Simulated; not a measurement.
Reaction (redistribution): `O[SiH](F)O[SiH2]Cl` + `C[Te][SiH2]O` → `C[Te][SiH](O)F` + `O[SiH2]O[SiH2]Cl`

Isolated molecules relaxed with PBE0-D4/def2-TZVP; ΔE leaves out vibrations. CCSD(T)/CBS adds triple-zeta CCSD(T) − MP2 to the extrapolated MP2 energy (def2 sets, frozen cores). DFT in def2-TZVPP. B3LYP here is the variant with VWN-RPA as its local correlation; programs differ in this. Elements past krypton have def2 core potentials. For Te outer-core shells are correlated without core-valence functions, which leaves a few kJ/mol of doubt a bond. One conformer a species, not always the lowest.

```csv
level,ΔE (kcal/mol),difference from CCSD(T)/CBS
PBE-D4,2.9,-0.6
r2SCAN-D4,3.1,-0.4
PBE0-D4,3.4,-0.1
B3LYP-D4,3.2,-0.3
ωB97X-V,3.2,-0.3
ωB97M-V,3.3,-0.2
B2PLYP,3.3,-0.2
PBE,3.0,-0.5
r2SCAN,3.1,-0.4
PBE0,3.4,-0.1
B3LYP,3.3,-0.2
HF/def2-TZVPP,4.0,0.5
MP2/def2-TZVPP,3.4,-0.1
SCS-MP2/def2-TZVPP,3.3,-0.2
CCSD/def2-TZVPP,3.8,0.3
CCSD(T)/def2-TZVPP,3.6,0.1
HF/def2-QZVPP,4.1,0.6
MP2/def2-QZVPP,3.3,-0.2
SCS-MP2/def2-QZVPP,3.2,-0.3
HF/CBS(def2),4.1,0.6
MP2/CBS(def2),3.2,-0.3
CCSD/CBS(def2),3.6,0.1
CCSD(T)/CBS,3.5,0
```

Largest T1 diagnostic among the species: 0.011.

CCSD(T)/CBS has its own doubt, a few kJ/mol and more with outer-core shells, so smaller differences from it don't rank the levels.

Wall times of runs on species here (10 atoms): PBE-D4/def2-TZVPP single point (4 runs), 1.1 to 4 s each; CCSD(T)/def2-TZVPP single point (4 runs), 79 s to 5 min each. They ran on 4 threads of various AMD EPYC and Arm Neoverse processors (where recorded). Some hosts were shared, so the times are rough. The program was a development build.
